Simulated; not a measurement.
Ionisation of neutral astatine, [Hg] 6p5, to [Hg] 6p4 as the strength of local exchange is varied. Method: scalar-relativistic Kohn-Sham, Slater X-alpha exchange (alpha = 2/3 is LDA exchange), no correlation, spin-polarised, spherical densities, point nucleus; open shells are filled with parallel spins first (spin-orbit coupling, left out, can overturn this in heavy ions); computed with a radial shooting solver on a logarithmic mesh with Libxc functionals.

alpha  E(At) (hartree)  exchange (hartree)  IE (eV)  -e of the level emptied (eV)  <r> of it (bohr)
0.557      -22782.4922           -325.0715    7.979                    4.528 (6p)             2.758
0.656      -22840.7295           -383.8492    8.805                    5.287 (6p)             2.687
0.667      -22847.2097           -390.3986    8.899                    5.374 (6p)             2.679
0.695      -22863.7133           -407.0867    9.141                    5.599 (6p)             2.660
0.929      -23002.1111           -547.4916   11.285                    7.620 (6p)             2.515
0.936      -23006.2642           -551.7176   11.352                    7.684 (6p)             2.511

NIST Atomic Spectra Database: 9.318 eV (measured). The Delta-SCF value meets it near alpha = 0.71. Open shells are spherical and high-spin; term and fine-structure splittings are not resolved. Spin-orbit splitting is averaged out at the scalar-relativistic level.

Timing: 12 timed runs behind this needed 0.39 to 0.42 s of wall time each (median 0.41 s), on one thread (processor not recorded).
